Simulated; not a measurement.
All-electron atom: the zirconium ion Zr2+ in [Kr] 4d(3/2: 1, 5/2: 0) 5s1 (not the ground configuration). Calculated with a radial shooting solver on a logarithmic mesh with Libxc functionals: Dirac Kohn-Sham, PBE, spin-unpolarised, spherical densities, finite nucleus; Fermi nuclear charge, rms radius 4.2694 fm.

X-ray form factor f0, the Fourier transform of the density (f0(0) = 38):

sin(theta)/lambda (1/angstrom)  f0 (electrons)
0.05                                    37.370
0.1                                     35.731
0.15                                    33.593
0.2                                     31.347
0.25                                    29.175
0.3                                     27.150
0.4                                     23.657
0.5                                     20.901
0.6                                     18.673
0.8                                     14.977
1                                       11.889
1.25                                     9.029
1.5                                      7.259
2                                        5.565

The run behind this took 0.12 s of wall time on one thread (processor not recorded).
